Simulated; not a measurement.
The tantalum ion Ta4+, configuration [Xe] 4f14 5d1.

Method: scalar-relativistic Kohn-Sham, exchange-only B88, spin-polarised, spherical densities, finite nucleus; open shells are filled with parallel spins first (spin-orbit coupling, left out, can overturn this in heavy ions); Fermi nuclear charge, rms radius 5.3507 fm; computed with a radial shooting solver on a logarithmic mesh with Libxc functionals.

Energy parts (hartree):
total: -15596.4161
kinetic: 17134.9125
electron-nucleus: -38413.5702
Hartree: 5993.2156
exchange: -310.9740

Orbitals (lengths in bohr, moments of r in powers of bohr; <r^-3> diverges for s and p1/2; r(90%) holds 90 % of the orbital's charge):
\begin{tabular}{lrrrrr}
orbital & occ. & eigenvalue (hartree) & <r^2> & <r^-3> & r(90%) \\ \hline
1s down & 1 & -2476.720 & 0.0004788 & - & 0.0340 \\
1s up & 1 & -2476.720 & 0.0004788 & - & 0.0340 \\
2s up & 1 & -426.8102 & 0.007375 & - & 0.122 \\
2s down & 1 & -426.8083 & 0.007375 & - & 0.122 \\
2p up & 3 & -374.3200 & 0.006082 & 18750 & 0.115 \\
2p down & 3 & -374.3186 & 0.006082 & 18750 & 0.115 \\
3s up & 1 & -98.92491 & 0.04796 & - & 0.300 \\
3s down & 1 & -98.92463 & 0.04796 & - & 0.300 \\
3p up & 3 & -83.30668 & 0.04865 & 4159 & 0.306 \\
3p down & 3 & -83.30632 & 0.04865 & 4159 & 0.306 \\
3d up & 5 & -65.05547 & 0.04038 & 537.6 & 0.288 \\
3d down & 5 & -65.05440 & 0.04038 & 537.6 & 0.288 \\
4s up & 1 & -21.35658 & 0.2377 & - & 0.659 \\
4s down & 1 & -21.35520 & 0.2377 & - & 0.659 \\
4p up & 3 & -16.23178 & 0.2707 & 960.0 & 0.709 \\
4p down & 3 & -16.23048 & 0.2706 & 959.9 & 0.709 \\
4d up & 5 & -9.66596 & 0.3174 & 105.7 & 0.785 \\
4d down & 5 & -9.66427 & 0.3173 & 105.7 & 0.785 \\
5s up & 1 & -4.18155 & 1.341 & - & 1.57 \\
5s down & 1 & -4.15974 & 1.332 & - & 1.56 \\
5p up & 3 & -2.92846 & 1.812 & 137.7 & 1.84 \\
5p down & 3 & -2.89846 & 1.797 & 139.6 & 1.83 \\
4f up & 7 & -2.40891 & 0.5125 & 17.31 & 1.07 \\
4f down & 7 & -2.40387 & 0.5076 & 17.38 & 1.06 \\
5d up & 1 & -1.49132 & 3.503 & 8.538 & 2.62 \\
5d down & 0 & -1.44926 & 3.490 & 8.689 & 2.62 \\
\end{tabular}

The highest occupied level is 5d up at -40.581 eV. Spin moment in Bohr magnetons: 1. Summed over all electrons, <r^2> = 30.26 bohr^2, which gives a Langevin (diamagnetic) susceptibility term of -24 x 10^-6 cm^3/mol. For comparison, the ionisation energy in NIST's Atomic Spectra Database is 48.27 eV (semi-empirical). In exact Kohn-Sham theory the highest level is minus the ionisation energy, but local and semilocal functionals leave it too shallow, through self-interaction and a potential that decays too fast; potentials with the right tail come closer. The electron density at the nucleus is 1.395e+06 e/bohr^3 (large components only). The density falls to 0.001 e/bohr^3 at r = 3.08 bohr.

Timing: the run behind this took 0.63 s of wall time on one thread (processor not recorded).
